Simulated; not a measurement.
Th+, configuration [Rn] 6d1 7s2. All-electron calculation, scalar-relativistic Kohn-Sham, BLYP, spin-polarised, spherical densities, finite nucleus; open shells are filled with parallel spins first (spin-orbit coupling, left out, can overturn this in heavy ions); Fermi nuclear charge, rms radius 5.7848 fm. Program: a radial shooting solver on a logarithmic mesh with Libxc functionals.

Unscreened Slater integrals over Kohn-Sham orbitals (eV). They are taken over the spin-up orbitals.

integral,value
"F0(6d,6d)",8.6310
"F2(6d,6d)",4.5786
"F4(6d,6d)",3.0525
"F0(6d,7s)",7.3150
"G2(6d,7s)",2.7230
"F0(6d,6p)",10.102
"F2(6d,6p)",4.7314
"G1(6d,6p)",5.0208
"G3(6d,6p)",3.1604
"F0(6d,6s)",10.512
"G2(6d,6s)",2.4378
"F0(7s,7s)",6.6086
"F0(7s,6p)",8.0076
"G1(7s,6p)",0.83491
"F0(7s,6s)",8.2075
"G0(7s,6s)",0.37122
"F0(6p,6p)",13.125
"F2(6p,6p)",7.1855
"F0(6p,6s)",14.277
"G1(6p,6s)",8.9627
"F0(6s,6s)",15.958

Derived for the open shells (J is the average intra-shell exchange parameter used in DFT+U). 6d: Racah B = F2/49 - 5 F4/441 = 0.05883 eV, C = 35 F4/441 = 0.2423 eV, C/B = 4.12, F4/F2 = 0.667, J = (F2 + F4)/14 = 0.5451 eV.

The run behind this needed 0.32 s (wall time) on one thread (processor not recorded).
